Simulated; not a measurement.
Results of a calculation; reference values are marked as such.
Trend from V to Db: ionisation energy by Delta-SCF between NIST ground configurations, and size. Code: a radial shooting solver on a logarithmic mesh with Libxc functionals. Model: Dirac Kohn-Sham, PBEsol, spin-unpolarised, spherical densities, finite nucleus; open shells fill j = l - 1/2 first; Fermi nuclear charge, rms radius of each element as measured or else 0.836 A^(1/3) + 0.57 fm.

species,configuration,configuration of the ion,IE (eV),NIST (eV),kind,outermost,<r> outermost (bohr)
V,[Ar] 3d3 4s2,[Ar] 3d4,7.143,6.746,exp.,4s1/2,3.34
Nb,[Kr] 4d4 5s1,[Kr] 4d4,6.623,6.759,exp.,5s1/2,3.71
Ta,[Xe] 4f14 5d3 6s2,[Xe] 4f14 5d3 6s1,8.405,7.550,exp.,6s1/2,3.31
Db,[Rn] 5f14 6d3 7s2,[Rn] 5f14 6d2 7s2,7.108,6.8,theory,7s1/2,3.16

Reference values: NIST Atomic Spectra Database (exp. = measured, semi-emp. = semi-empirical, theory = theoretical value adopted there). Spin polarisation and multiplet splitting are left out, so open shells lie too high by an amount that depends on their filling.

Beside tabulated values, note that spin-unpolarised runs miss the spin-polarisation part of the exchange energy of open shells.

Time and hardware: 8 timed runs behind this took 0.09 to 0.32 s of wall time each (median 0.16 s), on one thread (processor not recorded).
